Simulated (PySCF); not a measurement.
Compound: Cu(py)(SH), C5H6CuNS (singlet state).
Bonds: Cu1–N2, Cu1–S13, N2–C3, N2–C7, C3–C4, C4–C5, C5–C6, C6–C7. Hydrogens: H8 on C3; H9 on C4; H10 on C5; H11 on C6; H12 on C7; H14 on S13.

Computed with PySCF 2.14.0, PBE0-D3(BJ)/def2-SVP geometry optimisation, gas phase.

Question: Give the optimised bond lengths and angles.

Answer: 
| bond | length (Å) |
| --- | --- |
| Cu1–N2 | 1.921 |
| Cu1–S13 | 2.139 |
| N2–C3, N2–C7 | 1.342 |
| C3–C4, C6–C7 | 1.389 |
| C3–H8, C7–H12 | 1.093 |
| C4–C5, C5–C6 | 1.393 |
| C4–H9, C6–H11 | 1.091 |
| C5–H10 | 1.092 |
| S13–H14 | 1.354 |

Bonds in one row agree within 0.01 Å and their mean is given. A selection of angles:
| angle | degrees |
| --- | --- |
| N2–Cu1–S13 | 179.1 |
| Cu1–N2–C3 | 120.6 |
| C3–N2–C7 | 118.6 |
| N2–C3–C4 | 122.5 |
| N2–C3–H8 | 116.4 |
| C4–C3–H8 | 121.1 |
| C3–C4–C5 | 118.9 |
| C3–C4–H9 | 119.7 |
| C5–C4–H9 | 121.4 |
| C4–C5–C6 | 118.6 |
| C4–C5–H10 | 120.7 |
| Cu1–S13–H14 | 93.3 |

Dihedral angles: Cu1–N2–C3–C4 180° (antiperiplanar); Cu1–N2–C7–C6 180° (antiperiplanar); N2–C3–C4–C5 0° (synperiplanar); C3–C4–C5–C6 0° (synperiplanar); C4–C5–C6–C7 0° (synperiplanar); C5–C6–C7–N2 0° (synperiplanar). The mirror-image conformer, all signs reversed, is as good.

All 4 C–C bonds measure 1.389 to 1.393 Å. N2 (nitrogen bonded to 2 C and Cu) is planar (angles 120.8°, 120.6° and 118.6°, sum 360.0°, 0.00 Å off the plane of its three neighbours). The 8 heavy atoms lie in one plane (0.006 Å rms). Cu1 (copper bonded to N and S) is linear (angle 179.1°).

Point group: near Cs, missed by 0.11 Å at most; the miss may be what the optimiser left on a soft mode. No PBE0-D3(BJ)/def2-SVP frequencies stand behind this structure, so it isn't proved a minimum.

Time: 6.8 min wall, 5.5 min CPU; peak memory 0.69 GiB. Hardware: one thread of an Intel Xeon at 2.50 GHz, shared host with 64 logical CPUs at a one-minute load of 59. This is the geometry optimisation.
